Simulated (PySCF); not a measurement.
# Property card for `P[Si@H](C)[Si@@H](O[SiH3])C`

C2H13OPSi3.
SMILES with atom numbers: `[CH3:1][Si@H:2]([O:3][SiH3:4])[Si@@H:5]([CH3:6])[PH2:7]` (hydrogens: H8, H9, H10 on C1; H11 on Si2; H12, H13, H14 on Si4; H15 on Si5; H16, H17, H18 on C6; H19, H20 on P7)

Among its groups: Si–H bond, siloxane link and C–Si bond.

From GFN2-xTB geometry:

* Point group of the GFN2-xTB geometry: C1
* Rotational constants A, B, C of the GFN2-xTB geometry: 1.859, 0.605, 0.487 GHz

From PBE0/pcSseg-1 ground state and GIAO shieldings, non-relativistic (PySCF):

* Dipole moment: 1.35 D
* HOMO energy: -7.19 eV
* LUMO energy: -0.32 eV
* HOMO–LUMO gap: 6.87 eV
* Lowest Hirshfeld atomic charge: -0.30 e on O3
* Highest Hirshfeld atomic charge: +0.39 e on Si4
* 13C chemical shifts (computed TMS as zero) by class: 2.6 (C1), 0.5 (C6) ppm
* 1H chemical shifts (computed TMS as zero) by class: 5.59 (H11), 5.10 (H12/H13/H14), 4.34 (H15), 0.94 (H19/H20), 0.48 (H16/H17/H18), 0.41 (H8/H9/H10) ppm
* Isotropic shieldings of nuclei other than C and H, by class: 327 (O3), 354 (Si2), 394 (Si4), 408 (Si5), 607 (P7) ppm
* Mayer bond orders between heavy atoms: C1–Si2 0.94, Si2–O3 0.90, O3–Si4 0.94, Si2–Si5 0.87, Si5–C6 0.93, Si5–P7 0.99

Monoisotopic mass from the formula: 168.0012 u.

The dipole matches unit charges of opposite sign 0.28 Å apart (1 e·Å = 4.8032 D). With B = h/(8π²I), that is 505.379 GHz u Å² over I, the principal moments of inertia are 271.8, 835.7 and 1037.7 u Å² (most abundant isotopes). The rotational constants make it an asymmetric top with κ = (2B − A − C)/(A − C) = -0.83, nearer the prolate limit (−1).

One conformer (not necessarily the lowest) at the GFN2-xTB geometry, without solvent or vibrations. NMR classes are plain means over equivalent atoms (diastereotopic ones count apart unless rotation or inversion swaps them), as if these changed places fast; in this geometry the members of some classes differ.

For the NMR shielding job (PBE0/pcSseg-1), the run took 2.2 min of wall time (grids of density and orbitals included) on one thread of an Intel Xeon at 2.50 GHz, no GPU, shared host with 64 logical CPUs at a one-minute load of 62, and the process peaked at 0.96 GiB of memory.

The values belong to the conformer `[CH3:1][Si@H:2]([O:3][SiH3:4])[Si@@H:5]([CH3:6])[PH2:7]`: C1–Si2–O3–Si4 -43°, C1–Si2–Si5–C6 157°, H–P7–Si5–Si2 -65°, H–P7–Si5–Si2 -158°.
